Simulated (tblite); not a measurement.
Species: C₆H₁₂BP.
SMILES with atom numbers: `[CH3:1][B:2]([CH3:3])[P:4]1[CH2:5][CH:6]=[CH:7][CH2:8]1` (hydrogens: H9, H10, H11 on C1; H12, H13, H14 on C3; H15, H16 on C5; H17 on C6; H18 on C7; H19, H20 on C8)

Computed with GFN2-xTB (tblite), gas phase: L-BFGS steps from a force-field or distance-geometry start until the largest atomic force falls under 0.01 eV/Å.

Geometry at step 31:
```
atom  x, y, z in Å
C1      1.5143   -1.3679   -0.0113
B2      1.3791    0.1957    0.0639
C3      2.6407    1.1224    0.0533
P4     -0.3099    1.1448    0.2121
C5     -1.1958    0.4108   -1.2835
C6     -2.5507    0.0759   -0.7419
C7     -2.6135   -0.1267    0.5629
C8     -1.3219    0.0049    1.3060
H9      0.5986   -1.9388    0.1302
H10     2.2299   -1.7098    0.7352
H11     1.9198   -1.6722   -0.9758
H12     2.4535    2.0665   -0.4559
H13     3.5396    0.6671   -0.3524
H14     2.8422    1.3996    1.0899
H15    -0.6926   -0.4878   -1.6588
H16    -1.2371    1.1374   -2.0969
H17    -3.3844    0.0070   -1.4216
H18    -3.5071   -0.3842    1.1063
H19    -0.8542   -0.9748    1.4393
H20    -1.4554    0.4409    2.2961
```

Problem. What forces act on the atoms?

Solution. 
| atom | Fx (eV/Å) | Fy (eV/Å) | Fz (eV/Å) |
| --- | --- | --- | --- |
| C1 | 0.030 | -0.054 | 0.012 |
| B2 | -0.155 | -0.011 | 0.000 |
| C3 | -0.018 | -0.024 | -0.009 |
| P4 | 0.014 | -0.024 | -0.041 |
| C5 | 0.075 | 0.069 | 0.017 |
| C6 | 0.006 | -0.011 | 0.035 |
| C7 | -0.046 | -0.013 | -0.064 |
| C8 | 0.007 | 0.023 | 0.033 |
| H9 | -0.053 | 0.057 | 0.008 |
| H10 | 0.047 | -0.055 | 0.001 |
| H11 | 0.078 | 0.045 | -0.024 |
| H12 | 0.050 | -0.008 | -0.069 |
| H13 | 0.082 | 0.041 | 0.026 |
| H14 | 0.078 | -0.025 | 0.014 |
| H15 | -0.029 | 0.033 | 0.000 |
| H16 | -0.015 | 0.021 | 0.011 |
| H17 | -0.056 | -0.060 | 0.021 |
| H18 | -0.081 | -0.061 | -0.031 |
| H19 | 0.011 | -0.021 | 0.018 |
| H20 | -0.024 | 0.076 | 0.042 |

The largest, 0.16 eV/Å, acts on B2; the rms over all components is 0.046 eV/Å. The forces sum to zero within rounding, as they must for an isolated molecule in no field.

Problem. Give the force on B2 in Eh/bohr and in nN.

Solution. 0.155 eV/Å ÷ 51.422 = 0.00302 Eh/bohr, and 0.155 eV/Å × 1.602 = 0.25 nN.

Problem. How far is this geometry from the end of the optimisation?

Solution. 0.301 eV above it, and 1.388 Å rms away after alignment. The bonds farthest from their final lengths, with half the difference of the two atoms' forces along the bond (positive lengthens):

```
  bond  now (Å)  final (Å)  force along bond (eV/Å)
 B2–P4    1.943      1.899                    -0.08
 B2–C3    1.565      1.577                    +0.05
 P4–C5    1.887      1.876                    -0.06
 C1–B2    1.571      1.578                    +0.03
C5–H15    1.096      1.091                    -0.01
C3–H13    1.086      1.092                    +0.02
```

The angle farthest from its final value is B2–C1–H9, 116.3° against 109.9°.

Of the 3 listed bonds off by 0.010 Å or more, this force points towards the final length in 3.

What follows is the cost of the whole relaxation. On an Arm Neoverse V1 with one thread, no GPU, shared host with 32 logical CPUs at a one-minute load of 15, this took 1.5 s of wall time.
